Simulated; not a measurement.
The gradient vanishes at this geometry of [YCl3]+ (point group Cs).

```xyz
4

Y      0.3358     0.8812     0.0906
Cl     0.8412     0.6033    -2.1932
Cl    -1.8241    -0.2367     0.7167
Cl     0.6471    -1.2479     1.3859
```
Charge +1, spin multiplicity 2.

Task: Minimum or saddle, according to PBE/def2-TZVP with def2 ECPs, unrestricted as run?

Result: Minimum. Harmonic wavenumbers (cm⁻¹): 61, 71, 154, 259, 338, 410. At this point <S²> = 0.75.  Spin–orbit coupling is left out, which matters for heavy atoms. The multiplicity was held at 2; other spin states were not compared, and one may lie lower.
